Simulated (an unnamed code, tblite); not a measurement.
Removing and adding an electron: YMe3 (C₃H₉Y). Total charge 0; singlet. Geometry: PBE-D4/def2-SVP. The unnamed code, gas phase; energy differences of separate SCF runs; the oxidised species was run as a doublet alone; the reduced species was run as a doublet alone.

| atom | x (Å) | y (Å) | z (Å) |
| --- | --- | --- | --- |
| Y1 | 0.4142 | -0.8016 | 0.3475 |
| C2 | 1.9637 | 0.8313 | -0.2702 |
| H3 | 2.1278 | 1.5903 | 0.5292 |
| H4 | 1.5762 | 1.3823 | -1.1595 |
| H5 | 2.9683 | 0.4403 | -0.5591 |
| C6 | -0.8794 | -1.2045 | -1.5528 |
| H7 | -1.7539 | -0.5119 | -1.5513 |
| H8 | -1.2988 | -2.2361 | -1.6266 |
| H9 | -0.3209 | -1.0114 | -2.4977 |
| C10 | -1.0071 | 0.2256 | 1.8879 |
| H11 | -2.0737 | -0.0579 | 1.7330 |
| H12 | -0.9486 | 1.3324 | 1.7610 |
| H13 | -0.7679 | 0.0213 | 2.9586 |

In the def2 sets Y takes a core potential; there is no spin–orbit coupling. The xTB rows come from tblite. HOMO above LUMO, or a gap near zero within one spin, warns that the state may not be the lowest or that an electron is smeared out.

Problem. Estimate orbital energies and vertical ionisation energies and electron affinities at: GFN1-xTB; GFN2-xTB; PBE-D4/def2-TZVPD; r2SCAN-D4/def2-TZVP; r2SCAN-D4/def2-TZVPD; PBE0-D4/def2-TZVP; PBE0-D4/def2-TZVPD.

Solution. 
```json
{"level": "GFN1-xTB", "−HOMO (eV)": "10.10", "vertical IE (eV)": "12.79", "−LUMO (eV)": "8.14", "vertical EA (eV)": "5.15", "HOMO–LUMO gap (eV)": "1.96", "IE − EA (eV)": "7.64", "remarks": "–"}
{"level": "GFN2-xTB", "−HOMO (eV)": "9.07", "vertical IE (eV)": "11.90", "−LUMO (eV)": "8.15", "vertical EA (eV)": "4.92", "HOMO–LUMO gap (eV)": "0.92", "IE − EA (eV)": "6.97", "remarks": "–"}
{"level": "PBE-D4/def2-TZVPD", "−HOMO (eV)": "5.17", "vertical IE (eV)": "–", "−LUMO (eV)": "2.40", "vertical EA (eV)": "0.69", "HOMO–LUMO gap (eV)": "2.77", "IE − EA (eV)": "–", "remarks": "HOMO above zero (-1 doublet)"}
{"level": "r2SCAN-D4/def2-TZVP", "−HOMO (eV)": "5.34", "vertical IE (eV)": "7.95", "−LUMO (eV)": "1.98", "vertical EA (eV)": "–", "HOMO–LUMO gap (eV)": "3.36", "IE − EA (eV)": "–", "remarks": "gap within one spin near zero (+1 doublet)"}
{"level": "r2SCAN-D4/def2-TZVPD", "−HOMO (eV)": "5.35", "vertical IE (eV)": "–", "−LUMO (eV)": "1.98", "vertical EA (eV)": "0.68", "HOMO–LUMO gap (eV)": "3.37", "IE − EA (eV)": "–", "remarks": "HOMO above zero (-1 doublet)"}
{"level": "PBE0-D4/def2-TZVP", "−HOMO (eV)": "6.34", "vertical IE (eV)": "8.19", "−LUMO (eV)": "1.75", "vertical EA (eV)": "–", "HOMO–LUMO gap (eV)": "4.59", "IE − EA (eV)": "–", "remarks": "–"}
{"level": "PBE0-D4/def2-TZVPD", "−HOMO (eV)": "6.35", "vertical IE (eV)": "–", "−LUMO (eV)": "1.76", "vertical EA (eV)": "0.72", "HOMO–LUMO gap (eV)": "4.59", "IE − EA (eV)": "–", "remarks": "HOMO above zero (-1 doublet)"}
```

Relaxing the reduced species (PBE-D4/def2-SVPD) changes its energy by -0.06 eV at PBE-D4/def2-TZVPD, so the adiabatic electron affinity to this nearest minimum is 0.75 eV. At PBE0-D4/def2-TZVPD it is 0.77 eV. The highest occupied level of the relaxed charge -1 doublet lies above zero (up to 1.25 eV). By energy differences its removal costs 0.75 eV (each at its own geometry, to the charge 0 singlet, at PBE-D4/def2-TZVPD); the vertical value is larger still, so the positive level points to self-interaction error.  Run but left out: PBE-D4/def2-TZVP (charge +1 doublet: an occupied level 0.07 eV above an empty one).   A HOMO above zero means that the electron is unbound at that level or that self-interaction error raises the level; the energy of removing that electron tells which. Raw xTB energy differences between charge states are shifted by several eV; the methods need an empirical correction for them.

Wall times with 13 atoms in the input: PBE-D4/def2-TZVPD single point in the unnamed code (3 runs), 2.7 to 6 s each on 4 threads; PBE0-D4/def2-TZVPD single point in the unnamed code (2 runs), 4.3 to 9.1 s each on 4 threads; r2SCAN-D4/def2-TZVP single point in the unnamed code (2 runs), 4.3 to 9.5 s each on 4 threads; PBE0-D4/def2-TZVP single point in the unnamed code (2 runs), 6 to 8.6 s each on 4 threads; r2SCAN-D4/def2-TZVPD single point in the unnamed code (2 runs), 5.5 to 11 s each on 4 threads. They ran on Arm Neoverse V1. The times give a sense of scale, and aren't a controlled comparison. The hosts were shared, so the times are rough. The unnamed code was a development build.
